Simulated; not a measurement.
GaMe2(AsH2) (C2H8AsGa), 12 atoms. Hardware: 2 threads of AMD EPYC 7R13 on a shared host.

Correlated methods freeze 20 core orbitals; core or outer-core shells of Ga, As are correlated, in sets that lack core-valence functions.

How many basis functions does each of these runs have, and roughly what does it cost? PBE0-D4/def2-TZVP, charge 0 singlet, energy, from earlier orbitals; r2SCAN-D4/def2-TZVP, charge 0 triplet at the geometry of the charge 0 singlet, energy, from earlier orbitals; PBE0-D4/def2-TZVP, charge 1 doublet at the geometry of the charge 0 singlet, energy; PBE-D4/def2-SVP, charge 0 singlet, relaxation, 21 steps; PBE-D4/def2-TZVP, charge 0 singlet, energy, from earlier orbitals; HF/def2-TZVP, charge 1 doublet at the geometry of the charge 0 singlet, energy, from earlier orbitals; PBE-D4/def2-TZVP, charge 1 doublet at the geometry of the charge 0 singlet, energy, from earlier orbitals; PBE-D4/def2-TZVP, charge 0 triplet at the geometry of the charge 0 singlet, energy, from earlier orbitals; r2SCAN-D4/def2-TZVP, charge 0 singlet, energy, from earlier orbitals; PBE-D4/def2-SVP, charge 0 singlet, energy, from earlier orbitals; RPA@PBE/def2-TZVP, charge 0 singlet, energy, from earlier orbitals; revPBE-D4/def2-TZVP, charge 0 singlet, energy, from earlier orbitals.

Other jobs shared the machine, so times can vary by a factor of up to 3. A dash marks memory too small to be measured apart from the calling script's.

| run | functions | fitting or Cholesky vectors | wall time | peak host memory (GiB) |
| --- | --- | --- | --- | --- |
| PBE-D4/def2-SVP, charge 0 singlet, energy, from earlier orbitals | 132 | 1498 | 1.5 s | – |
| PBE-D4/def2-TZVP, charge 0 singlet, energy, from earlier orbitals | 206 | 1453 | 2.6 s | – |
| revPBE-D4/def2-TZVP, charge 0 singlet, energy, from earlier orbitals | 206 | 1453 | 2.6 s | – |
| PBE0-D4/def2-TZVP, charge 0 singlet, energy, from earlier orbitals | 206 | 1548 | 4.6 s | 0.72 |
| r2SCAN-D4/def2-TZVP, charge 0 singlet, energy, from earlier orbitals | 206 | 1453 | 4.7 s | – |
| RPA@PBE/def2-TZVP, charge 0 singlet, energy, from earlier orbitals | 206 | 1445 | 5.5 s | – |
| PBE-D4/def2-TZVP, charge 0 triplet at the geometry of the charge 0 singlet, energy, from earlier orbitals | 206 | 1453 | 5.5 s | – |
| PBE-D4/def2-TZVP, charge 1 doublet at the geometry of the charge 0 singlet, energy, from earlier orbitals | 206 | 1453 | 5.5 s | – |
| HF/def2-TZVP, charge 1 doublet at the geometry of the charge 0 singlet, energy, from earlier orbitals | 206 | 1758 | 8.5 s | 0.88 |
| PBE0-D4/def2-TZVP, charge 1 doublet at the geometry of the charge 0 singlet, energy | 206 | 1548 | 12 s | 0.96 |
| r2SCAN-D4/def2-TZVP, charge 0 triplet at the geometry of the charge 0 singlet, energy, from earlier orbitals | 206 | 1453 | 12 s | – |
| PBE-D4/def2-SVP, charge 0 singlet, relaxation, 21 steps | 132 | 1498 | 32 s | – |
